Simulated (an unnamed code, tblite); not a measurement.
Forces on nido-2,3-C2B4H8 (F for H, site a on B) (C2H7B4F) at its B3LYP-D4/def2-SVP geometry. The state is a singlet with charge 0.

The xTB rows come from tblite.

GFN1-xTB (tblite), largest force 1.40 eV/Å:

```xyz
14
positions Å, forces eV/Å
B     0.038    1.068   -0.907   -0.358   -0.289   -0.423
B     0.380   -1.216    0.626   -0.036   -0.872    0.236
B     1.258    0.295    0.182    0.902    0.517    0.334
B    -0.391    0.388    0.722   -0.108    0.786    1.148
C    -1.145    0.120   -0.856   -0.276    0.623   -0.413
C    -0.960   -1.059   -0.074   -0.126   -0.521    0.339
F     0.078    2.342   -1.348   -0.037    0.050   -0.081
H    -2.159    0.441   -1.113    0.288   -0.212    0.070
H     0.691   -1.973    1.499   -0.193    0.244   -0.375
H     2.246    0.776    0.651   -0.312   -0.217   -0.181
H    -0.877    0.955    1.652    0.083   -0.321   -0.441
H    -1.843   -1.622    0.243    0.224    0.171   -0.186
H     1.229    0.479   -1.143   -0.012    0.171   -0.094
H     1.456   -0.994   -0.133   -0.039   -0.131    0.066
```

GFN2-xTB (tblite), largest force 0.85 eV/Å:

```
B 0.142 -0.466 -0.065
B 0.420 -0.356 0.130
B 0.776 0.061 -0.060
B 0.180 0.462 0.689
C -0.409 0.476 0.094
C -0.246 -0.124 0.554
F -0.113 0.091 -0.158
H 0.277 -0.319 -0.034
H -0.372 0.244 -0.479
H -0.459 -0.214 -0.175
H 0.028 -0.384 -0.545
H 0.194 0.144 -0.349
H -0.173 0.320 0.075
H -0.244 0.064 0.323
```

PBE-D4/def2-TZVP (unnamed code), largest force 0.27 eV/Å:

```
B 0.056 -0.144 0.199
B 0.110 0.150 0.073
B -0.101 -0.036 0.038
B -0.019 -0.114 -0.035
C -0.104 0.053 -0.051
C -0.038 -0.109 0.082
F 0.039 0.246 -0.102
H 0.043 -0.020 0.028
H -0.013 0.087 -0.086
H -0.097 -0.057 -0.061
H 0.056 -0.045 -0.098
H 0.041 0.042 -0.015
H 0.032 -0.037 0.023
H -0.004 -0.016 0.005
```

Wall-clock, with 14 atoms in the input: PBE-D4/def2-TZVP single point in the unnamed code, 3.4 s on 4 threads on Arm Neoverse V1. Time covers all that its run computed. The hosts were shared, and the unnamed code was a development build.
